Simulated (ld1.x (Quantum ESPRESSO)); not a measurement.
# Logarithmic derivatives: Ag (Z = 47), PAW

- Element: silver (Ag)
- Generator: ld1.x (Quantum ESPRESSO) 7.5
- Type: PAW
- Functional: BP86
- Relativity: fully relativistic
- Frozen core: [Kr]
- Valence charge: 11
- Reference configuration: 4d10 5s1 5p0
- Partial waves: 5s (bound): rcut 1.65, rcutus 2.20 bohr; 5s channel at 3 Ry: rcut 1.65, rcutus 2.20 bohr; 5p (bound, empty): rcut 2.50, rcutus 3.15 bohr; 5p channel at 2.5 Ry: rcut 2.50, rcutus 3.15 bohr; 4d (bound): rcut 1.85, rcutus 2.00 bohr; 4d channel at 4.35 Ry: rcut 1.85, rcutus 2.00 bohr
- Local potential: all-electron potential smoothed inside 2.10 bohr (lloc = -1)
- Core correction: Bessel-smoothed model core, default radius (core density twice the valence density)
- Augmentation charge: BESSEL, radius 1.35 bohr

Open shells are filled in proportion to 2j + 1 (rel_dist='average').

The phase is arctan(r·u′/u) with u = r·R(r), unwrapped; energies in Ry, scanned from -3 to 5 Ry. A pole is an energy at which the radial function vanishes at the test radius. The pseudo phase is shifted by a multiple of π to meet the all-electron one at the reference energy, and phase errors are pseudo minus all-electron; the curves can meet again beyond the range given. Levels narrower than the energy grid can be missing from the lists of poles.

Q: For each channel, where are the poles, and over which energies does the pseudopotential scatter like the atom?

A:

| channel | radius (bohr) | reference energy (Ry) | poles, all-electron | poles, pseudo | unbroken range about the reference energy with phases within 0.05 rad | phase error 1 Ry above the reference energy (rad) |
| --- | --- | --- | --- | --- | --- | --- |
| s | 3.38 | -0.34 | 0.38 | 0.38 | below 4.0 | -0.000 |
| p1/2 | 3.38 | -0.06 | 1.12 | 1.11, 4.92 | below 3.2 | -0.001 |
| p3/2 | 3.38 | -0.06 | 1.21 | 1.21, 4.89 | below 3.2 | -0.001 |
| d3/2 | 3.38 | -0.58 | -0.53, 2.71 | -0.53, 2.73 | below 1.0 | +0.007 |
| d5/2 | 3.38 | -0.54 | -0.48, 2.75 | -0.48, 2.76 | the whole range | +0.007 |

The ghost test of this file was not conclusive.

Phases in the d5/2 channel:

```json
{"E (Ry)": "-3.00", "all-electron": "1.404", "pseudo": "1.404"}
{"E (Ry)": "-2.52", "all-electron": "1.389", "pseudo": "1.389"}
{"E (Ry)": "-2.04", "all-electron": "1.369", "pseudo": "1.370"}
{"E (Ry)": "-1.56", "all-electron": "1.341", "pseudo": "1.341"}
{"E (Ry)": "-1.08", "all-electron": "1.286", "pseudo": "1.287"}
{"E (Ry)": "-0.60", "all-electron": "0.413", "pseudo": "0.415"}
{"E (Ry)": "-0.12", "all-electron": "-1.855", "pseudo": "-1.854"}
{"E (Ry)": "0.36", "all-electron": "-2.046", "pseudo": "-2.041"}
{"E (Ry)": "0.84", "all-electron": "-2.627", "pseudo": "-2.599"}
{"E (Ry)": "1.32", "all-electron": "-4.050", "pseudo": "-4.023"}
{"E (Ry)": "1.80", "all-electron": "-4.490", "pseudo": "-4.483"}
{"E (Ry)": "2.28", "all-electron": "-4.635", "pseudo": "-4.631"}
{"E (Ry)": "2.76", "all-electron": "-4.715", "pseudo": "-4.713"}
{"E (Ry)": "3.24", "all-electron": "-4.777", "pseudo": "-4.776"}
{"E (Ry)": "3.72", "all-electron": "-4.845", "pseudo": "-4.844"}
{"E (Ry)": "4.20", "all-electron": "-4.950", "pseudo": "-4.950"}
{"E (Ry)": "4.68", "all-electron": "-5.236", "pseudo": "-5.235"}
```

Run time: the run behind this took 4.2 s (wall time) on one thread (processor not recorded).
